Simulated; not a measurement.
Input (CCSD(T)/def2-SVPD):

Input:
```yaml
crystal:
  periodic: [false, false, false]
  atoms:
    - {symbol: Sn, position_ang: [-0.00000000, -0.00000000, -1.34613094]}
    - {symbol: I, position_ang: [0.00000000, 0.00000000, 1.26993485]}
basis:
  gaussian:
    orbitals: def2-SVPD
total_charge: 1
magnetization: {spin_polarized: false}
correlation: {method: ccsd_t, electrons: outside_noble_gas}
output: {forces: true}
```

End of the output:

```
integrals: 0.05 GiB planned
868 factors; integrals over basis functions are off by at most 1.4e-4 eV
mean field: 0.23 GiB planned
mean field evaluation 1: about -13870.2122 eV, gradient 2.2e1 eV
mean field evaluation 2: about -13870.2756 eV, gradient 2.2e1 eV
mean field evaluation 4: about -13872.5901 eV, gradient 1.5e0 eV
mean field evaluation 8: about -13872.6173 eV, gradient 1.9e-1 eV
mean field evaluation 16: about -13870.2122 eV, gradient 2.2e1 eV
mean field -13872.61781872 eV, -509.8093016397 hartree, gradient 1.8e-6 eV, S^2 0.000000; 0 other end points of the search recorded, 0 dependent functions left out
18 core orbitals not correlated
reference -13872.61781872 eV, -509.8093016397 hartree; 5, 5 occupied and 44, 44 virtual orbitals, 868 factors
densities: 0.16 GiB planned
second order -4.05583146 eV of doubles, -0.00000000 eV of singles
coupled cluster: 0.12 GiB planned
cycle   1  -4.37036699 eV  change   -3.1e-1 eV  update   9.2e-2
cycle   2  -4.53102226 eV  change   -1.6e-1 eV  update   3.1e-2
cycle   3  -4.58691745 eV  change   -5.6e-2 eV  update   2.2e-2
cycle   4  -4.58286381 eV  change    4.1e-3 eV  update   6.8e-3
cycle   5  -4.58205999 eV  change    8.0e-4 eV  update   2.6e-3
cycle   6  -4.58213049 eV  change   -7.1e-5 eV  update   7.4e-4
cycle   7  -4.58208468 eV  change    4.6e-5 eV  update   1.8e-4
cycle   8  -4.58210997 eV  change   -2.5e-5 eV  update   4.7e-5
cycle   9  -4.58210965 eV  change    3.2e-7 eV  update   1.4e-5
cycle  10  -4.58210651 eV  change    3.1e-6 eV  update   3.9e-6
perturbative correction -0.19603371 eV, -0.0072041060 hartree
the calculation of the forces begins
Total energy: -13877.39595894 eV, -509.9848950542 hartree
Atom 0 at    -0.000000    -0.000000    -1.346131 Å, force    -0.000000     0.000000    -0.410430 eV/Å
Atom 1 at     0.000000     0.000000     1.269935 Å, force     0.000000     0.000000     0.410430 eV/Å
Dipole moment:    -0.000000     0.000000    -0.819723 e Å
```
